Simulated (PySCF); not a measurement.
Here is a job for PySCF.
```python
from pyscf import gto, scf, dft

mol = gto.Mole()
mol.atom = '''
    C     0.00000000    0.00000000    0.00000000
    H    -0.00000000   -0.00000000   -1.11194657
    H     0.00000000    0.00000000    1.11194657
'''
mol.basis = 'def2-tzvp'
mol.charge = 1
mol.spin = 1
mol.verbose = 4
mol.build()

mf = dft.UKS(mol)
mf.xc = 'camb3lyp'
mf.kernel()
mf.analyze()
```

### Question
What nuclear repulsion energy does PySCF with CAMB3LYP/def2-TZVP give?

### Answer
5.9488 Eh

### Question
Give the total energy at the level CAMB3LYP/def2-TZVP.

### Answer
-38.7528 Eh

### Question
Estimate the number of basis functions that CAMB3LYP/def2-TZVP returns for this input.

### Answer
43

### Question
Estimate the <S^2> that CAMB3LYP/def2-TZVP returns for this input.

### Answer
0.754

### Question
Estimate the HOMO energy that CAMB3LYP/def2-TZVP returns for this input.

### Answer
-19.06 eV

These values belong to the state on which the SCF converged, which isn't shown to be the lowest. The CH2+ ion is linear in this input, whereas its equilibrium ground-state structure is bent.
